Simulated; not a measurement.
Some isomers of C₂H₉OSi₂, charge -1, singlet:

A. C[Si](C)([O-])[SiH3]
B. C[Si-](C)O[SiH3]
C. [CH2-][SiH2]O[SiH2]C
D. C[SiH](C)O[SiH2-]
E. C[SiH-]O[SiH2]C
F. [CH2-][SiH](C)O[SiH3]

Quantity: relative energy (electronic energy difference), kJ/mol. Each molecule is optimised on its own at B3LYP-D3(BJ)/def2-TZVP, one conformer each, not searched for the lowest. Cores are frozen in the correlated levels unless marked. No spin-orbit coupling. No relativistic terms. CBS marks a two-point X^-3 extrapolation of the correlation energy; Hartree-Fock from the larger set. The bracket is a focal-point correction in the basis named. Anions need diffuse functions, which plain sets lack and def2-D sets hold few of. Values are relative to the lowest entry of each level; other isomers of the formula, not listed, may lie lower.

```tsv
	PBE-D4/def2-TZVPD (unnamed code + dftd4)	revPBE-D3(BJ)/def2-TZVPD (unnamed code + dftd3)	SCS-MP2/aug-cc-pV(T+d)Z	RI-MP2/CBS(aug-cc-pV(T+d)Z,aug-cc-pV(Q+d)Z)+[CCSD(T)-MP2]/aug-cc-pV(T+d)Z
A	5.9	0.5	22.5	24.9
B	28.0	25.5	23.8	28.6
C	35.1	37.3	23.3	27.1
D	0.0	0.0	0.0	0.0
E	16.9	16.3	14.3	17.3
F	39.6	41.5	28.8	32.6
```
